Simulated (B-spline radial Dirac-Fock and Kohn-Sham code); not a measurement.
Method: ΔSCF Dirac-Fock with Breit, self-energy and vacuum polarisation, finite nucleus, configuration average. Computed with an atomic code on a B-spline grid. Free atoms and ions in their tabulated ground configurations, energies from the vacuum level.

Question: Order these levels by binding energy, lowest first.
A. Ir⁴⁺ 4f7/2
B. V⁴⁺ 3p1/2
C. Ge²⁺ 3d3/2
D. Yb 5s
E. Pr⁷⁺ 5p
F. U³⁺ 6s

Answer: C (58.64 eV), D (63.23 eV), F (78.87 eV), B (106.7 eV), E (109.3 eV), A (120.1 eV).
